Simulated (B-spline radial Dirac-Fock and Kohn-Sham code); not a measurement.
# No⁷⁺: non-radiative channels of the K vacancy

System: No⁷⁺, configuration [Rn] 5f9.

Model: independent-particle rates on relativistic LDA orbitals of the hole state (multipoles up to L = 3, Coulomb Auger matrix elements, transition energies from Dirac-Fock). Program: a radial atomic solver. Kinetic energies are configuration averages from the vacuum level; the two-hole energies are estimated from single-hole states. The rates lack the Breit term, which in heavy atoms raises K-L1L1 and K-L1L2.

| transition | kinetic energy (eV) | width (meV) | share (%) |
| --- | --- | --- | --- |
| K-L1L1 | 90222.0 | 290 | 11.4 |
| K-L1L2 | 91196.7 | 503 | 19.8 |
| K-L2L2 | 92045.9 | 23.8 | 0.9 |
| K-L1L3 | 97664.1 | 191 | 7.5 |
| K-L2L3 | 98563.5 | 397 | 15.7 |
| K-L3L3 | 105016.6 | 107 | 4.2 |
| K-L1M1 | 112003.0 | 121 | 4.8 |
| K-L1M2 | 112424.3 | 120 | 4.7 |
| K-L2M1 | 112961.9 | 84.0 | 3.3 |
| K-L1M3 | 113979.9 | 49.5 | 1.9 |
| K-L2M3 | 114945.7 | 87.6 | 3.5 |
| K-L1N1 | 117665.2 | 33.3 | 1.3 |
| K-L1N2 | 117868.3 | 33.2 | 1.3 |
| K-L3M1 | 119377.2 | 30.1 | 1.2 |
| K-L3M2 | 119806.0 | 71.3 | 2.8 |
| K-L3M3 | 121364.8 | 47.1 | 1.9 |

The listed channels hold 86 % of the non-radiative rate. Summed by principal shells, of 2.54 eV in all: KLL 59.6 %, KLM 26.0 %, KLN 7.1 %, KMM 2.7 %, KLO 1.9 %, KMN 1.5 %.

Values without a named source are computed, but for edge energies of neutral atoms, which are taken from tables.
